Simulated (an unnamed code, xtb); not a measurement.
Stretching the Sn1–H2 bond in CH4Sn (SMILES [CH3][SnH]) (multiplicity 1 held, fragments rigid). Energies count from the point at 1.787 Å.
Geometry at that point (charge 0, multiplicity 1):
```xyz
6

Sn     0.010     0.251     0.245
H     -0.346     1.413    -1.065
C     -0.013    -1.456    -1.158
H      0.737    -1.294    -1.936
H     -0.987    -1.503    -1.653
H      0.184    -2.403    -0.657
```

| level | energy at R = 5.720 Å (kcal/mol) | cost |
|---|---|---|
| GFN2-xTB | 87.99 | - |
| R-HF/def2-SVP | 134.16 | - |
| U-HF/def2-SVP | 45.81 | - |
| R-MP2/def2-SVP | 89.64 | - |
| U-MP2/def2-SVP | 57.32 | - |
| R-SCS-MP2/def2-SVP | 81.06 | - |
| U-SCS-MP2/def2-SVP | 59.30 | - |
| R-CCSD/def2-SVP | 68.84 | - |
| U-CCSD/def2-SVP | 61.78 | - |
| R-CCSD(T)/def2-SVP | 46.91 | - |
| U-CCSD(T)/def2-SVP | 62.11 | - |
| R-CCSDT/def2-SVP | 62.64 | - |
| R-CCSDT(Q)/def2-SVP | 61.79 | - |
| CASSCF(2,2)/def2-SVP | 57.55 | - |
| SC-NEVPT2 on CASSCF(2,2)/def2-SVP | 59.40 | ×1 |
| FIC-NEVPT4(SD) on CASSCF(2,2)/def2-SVP | 61.35 | ×1 |
| FIC-MRCISD on CASSCF(2,2)/def2-SVP | 61.85 | - |
| FIC-MRCISD+Q on CASSCF(2,2)/def2-SVP | 62.26 | ×1 |

The rows run from 45.81 (U-HF/def2-SVP) to 134.16 kcal/mol (R-HF/def2-SVP). In def2-SVP the value moves R-HF 134.16, R-MP2 89.64, R-CCSD 68.84, R-CCSD(T) 46.91, a shift of -87.24 from R-HF to R-CCSD(T). At this length R-CCSD ends too high and R-CCSD(T) falls far too low, against 61.79 from R-CCSDT(Q) and 62.26 from FIC-MRCISD+Q: both are failures of these methods on a closed-shell reference at a broken bond, not the bond's true energy.

Restricted levels (R-, RO-) in cc, def2 and unpolarised 6-31G sets keep to the state of the molecule at rest. U- levels take the lowest unrestricted solution at each point, which mixes spins at long bonds. Active spaces are followed from a long bond inwards. Curves can end on different states.

Cores are frozen in the correlated methods. Filled d and f shells under p-block atoms count as core.

Doubts at one or more of the structures used: a restricted determinant that unrestricted orbitals would lower (R-HF/def2-SVP, R-MP2/def2-SVP, R-SCS-MP2/def2-SVP, R-CCSD/def2-SVP, R-CCSD(T)/def2-SVP, R-CCSDT/def2-SVP, R-CCSDT(Q)/def2-SVP); a spin-contaminated determinant (U-HF/def2-SVP, U-MP2/def2-SVP, U-SCS-MP2/def2-SVP, U-CCSD/def2-SVP, U-CCSD(T)/def2-SVP); other coupled-cluster roots lie near (R-CCSD/def2-SVP, R-CCSD(T)/def2-SVP, R-CCSDT/def2-SVP, R-CCSDT(Q)/def2-SVP); T1 above 0.05 (R-CCSD/def2-SVP, R-CCSD(T)/def2-SVP, R-CCSDT/def2-SVP, R-CCSDT(Q)/def2-SVP).

Programs: the unnamed code with Gaussian orbitals; xtb for the GFN methods. Values without a source in brackets are computed. In def2 rows elements past Kr take small-core potentials, without spin–orbit coupling. The GFN methods have no spin term and hold the electronic entropy of 300 K.

Costs are rough ratios of core time to FIC-MRCISD+Q on CASSCF(2,2)/def2-SVP (about 2.0 s over the structures, on one shared machine); a dash marks a level with no comparable run of its own.
